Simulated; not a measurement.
Reaction (ligand exchange at the Al–C bond): `C[CH](F)[AlH2]` + `BBO` → `BB[O][AlH2]` + `CCF`

Computed with an electronic-structure code on PBE0-D4/def2-TZVP structures; ΔE is electronic, products minus reactants. CCSD(T)/CBS adds triple-zeta CCSD(T) − MP2 to the extrapolated MP2 energy (def2 sets, frozen cores). Each species was taken in one conformer, which may not be the lowest.

`C[CH](F)[AlH2]`:

```xyz
10

C    -0.308   -1.206   -0.398
C     0.544   -0.170    0.305
F     0.643   -0.520    1.667
Al   -0.117    1.702    0.149
H     0.104   -2.210   -0.259
H    -1.335   -1.213   -0.024
H    -0.339   -1.000   -1.472
H     1.566   -0.237   -0.095
H    -0.664    2.478    1.417
H    -0.094    2.377   -1.290
```

`BBO`:

Z-matrix (Å, degrees):
```
B
B 1 1.671
H 1 1.200 2 122.0
H 1 1.200 2 122.0 3 -174.5
O 2 1.357 1 123.3 3 -92.7
H 2 1.214 1 118.1 3 87.3
H 5 0.960 2 113.4 1 -180.0
```

`BB[O][AlH2]`:

Cartesian coordinates in Å:
```
B -0.259 -1.285 1.573
B 0.377 0.084 0.850
O 0.157 0.478 -0.414
Al -0.071 1.027 -1.988
H -1.287 -1.260 2.192
H 0.326 -2.334 1.577
H 1.103 0.779 1.539
H -1.286 1.999 -2.244
H 0.940 0.513 -3.084
```

`CCF`:

```xyz
8

C     0.714    0.285   -0.039
C    -0.671   -0.281    0.107
F    -1.311   -0.299   -1.122
H     1.215    0.297    0.933
H     0.676    1.307   -0.420
H     1.309   -0.321   -0.724
H    -1.283    0.323    0.785
H    -0.649   -1.310    0.479
```

```
         species  HF/def2-TZVPP energy (Eh)
`C[CH](F)[AlH2]`                 -420.63511
           `BBO`                 -126.61705
   `BB[O][AlH2]`                 -369.16868
           `CCF`                 -178.15804
```

Task: Work out ΔE.

Result: ΔE = (-369.16868) + (-178.15804) − (-420.63511) − (-126.61705) = -0.07456 Eh = -195.8 kJ/mol. CCSD(T)/CBS gives -174.4 kJ/mol.

Largest T1 diagnostic among the species: 0.014.

From PBE to PBE0 (25 % exact exchange), in def2-TZVPP and without D4, ΔE moves by −6.2 kJ/mol. In def2-TZVPP, CCSD(T) changes the Hartree–Fock value by +20.4 kJ/mol (the triples alone add +3.0 kJ/mol) and MP2 changes it by +16.3 kJ/mol. Leaving LDA and LC-ωPBE aside and taking each functional with its dispersion term where it has one, the values, not all of them listed here, spread over 26.7 kJ/mol, from BHLYP-D4 to revPBE-D4.

Wall-clock times of runs on species here (7 to 10 atoms): revPBE-D4/def2-TZVPP single point (4 runs), 1 to 2.4 s each; PBE-D4/def2-TZVPP single point (4 runs), 1.2 to 3 s each; BHLYP-D4/def2-TZVPP single point (4 runs), 1.4 to 3.2 s each; LC-wPBE/def2-TZVPP single point (3 runs), 1.3 to 3.2 s each; CCSD(T)/def2-TZVPP single point (4 runs), 9.5 to 89 s each; PBE0-D4/def2-TZVP vibrational analysis (4 runs), 30 s to 2.4 min each. They ran on 2 threads of Arm Neoverse V1 or Arm Neoverse V2 (where recorded). Some hosts were shared, and the program was a development build.
